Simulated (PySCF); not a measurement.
Geometries of 2 isomers of C2H10BN, from PBE0-D3(BJ)/def2-SVP geometry optimisation, gas phase (PySCF). One conformer each, no zero-point energy, no frequencies.

Question: Which is lower in electronic energy at this level?
A.
```xyz
14
angstrom
C     -1.634    0.200   -0.129
C     -0.695   -0.657    0.718
B      0.727    0.019    1.072
N      1.517    0.289   -0.344
H     -1.808    1.181    0.343
H     -2.620   -0.266   -0.293
H     -1.229    0.402   -1.139
H     -0.560   -1.645    0.232
H     -1.189   -0.888    1.678
H      1.487   -0.706    1.709
H      0.629    1.139    1.573
H      1.689   -0.586   -0.842
H      0.967    0.891   -0.958
H      2.416    0.742   -0.181
```
B.
```xyz
14
angstrom
C     -0.588    1.369    0.320
B     -0.007    0.105   -0.501
C      1.301   -0.587    0.146
N     -1.196   -1.048   -0.453
H      0.142    2.195    0.304
H     -0.774    1.146    1.389
H     -1.525    1.783   -0.096
H      0.109    0.326   -1.710
H      1.641   -1.493   -0.389
H      1.166   -0.864    1.210
H      2.149    0.117    0.120
H     -1.390   -1.321    0.513
H     -2.064   -0.698   -0.861
H     -0.917   -1.884   -0.966
```

Answer: B. That is `C[BH-]([NH3+])C`, 8.8 kcal/mol below the other.

| SMILES | atoms numbered as above | E (Eh) | relative (kcal/mol) | relative (kJ/mol) | dipole (D) |
| --- | --- | --- | --- | --- | --- |
| C[BH-](C)[NH3+] | [CH3:1][BH-:2]([CH3:3])[NH3+:4] | -161.54534 | 0.0 | 0.0 | 5.04 |
| CC[BH2-][NH3+] | [CH3:1][CH2:2][BH2-:3][NH3+:4] | -161.53139 | 8.8 | 36.6 | 5.13 |

Of two timed runs behind this (PBE0-D3(BJ)/def2-SVP geometry optimisation; inputs of 14 atoms), the shorter took 13 s of wall time and the longer 14 s, on one thread (processor not recorded).
